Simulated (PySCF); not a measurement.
C4H9O2, charge -1, singlet, at a GFN2-xTB geometry (a state made from the parent by changing its charge) (in this run its highest filled SCF level lies above zero, so its values depend strongly on the basis, on diffuse functions most of all). Base run: TPSS/6-31G (PySCF).

The PySCF input:
```python
from pyscf import gto, scf, dft

mol = gto.M(
    atom='''
C     2.426646   -0.552570   -0.305083
O     1.065414   -0.361209   -0.502036
C     0.393389    0.001569    0.691070
C    -1.140330    0.400465    0.452006
C    -1.743610   -0.743191   -0.438975
O    -1.332773    1.607458    0.036562
H     2.920938    0.361736    0.062492
H     2.865493   -0.832607   -1.265557
H     2.625230   -1.356174    0.426927
H     0.889974    0.873960    1.142484
H     0.464089   -0.840373    1.408856
H    -1.578095    0.195584    1.516670
H    -2.815435   -0.582301   -0.546118
H    -1.281033   -0.702345   -1.421079
H    -1.568859   -1.725110    0.005006
''',
    basis='6-31g',
    charge=-1,
    spin=0,
    verbose=5,
)

mf = dft.RKS(mol)
mf.xc = 'tpss'
mf.kernel()
mf.analyze()
```

Each row names what was changed in the base input (with any setting that the change needs).

```
change                                      E (Eh)  HOMO (eV)  HOMO-LUMO gap (eV)  core-seconds (rough)                outcome
--------------------------------------  ----------  ---------  ------------------  --------------------  ---------------------
base                                    -308.18220       2.56                3.38                    10              converged
functional = tpssh                      -308.14707       2.01                4.28                    10              converged
functional = mn15                       -307.76251       0.50                6.73                     9              converged
functional = b3lyp; dispersion = d3bjm  -308.15689       1.51                4.75                     6              converged
functional = pbe0; dispersion = d3bj    -307.78543       1.24                5.35                     6              converged
functional = pbe; dispersion = d3zero   -307.76523       2.65                3.03                     6              converged
functional = m062x                      -307.99129      -0.23                7.60                     8              converged
functional = m06l                       -308.09502       2.32                3.79                    10              converged
functional = b97m_v                              -          -                   -                     -  cut at the time limit
functional = o3lyp                      -308.02106       2.07                4.13                     7              converged
functional = revpbe                     -308.04067       2.70                3.09                     7              converged
functional = m06                        -307.94616       1.13                5.42                    10              converged
functional = pw91,pw91                  -308.01849       2.60                3.03                     7              converged
```

Totals shift with the method and basis; they matter in differences.
